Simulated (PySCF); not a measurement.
# Trend along the sixth-period p block: MGe molecules

MP2 with double-zeta basis sets in PySCF, for the lowest determinant that a PBE0 search found; no spin–orbit coupling. De refers to high-spin ground-configuration atoms.

```tsv
M	basis	reference, frozen orbitals	state (unpaired electrons)	Re (Å)	ωe (cm⁻¹)	De (eV)
Tl	def2-SVP	UHF, 13	quartet (σ ↑, π ↑↑)	2.727	163	1.93
Pb	cc-pVDZ-PP	UHF, 8	triplet (π ↑↑)	2.666	206	1.97
At	def2-SVP	UHF, 13	doublet (π ↑)	2.638	216	2.51
```

The shortest bond is that of GeAt (2.638 Å), the longest that of TlGe (2.727 Å).

The rows differ in basis set, which adds steps of its own.

The state changes along the series, so neighbouring rows are not always alike in their bonding.

Correlated steps freeze the inner cores (8 to 13 orbitals); shallow outer-core shells are correlated. Correlated levels converge slowly with the basis: in double zeta they bind strong bonds too weakly, by up to about 1 eV, and carry superposition errors of some tenths. Spin–orbit coupling is left out, which matters for elements this heavy, above all for dissociation energies. States were picked by a PBE0 search and need not be the measured ground states.
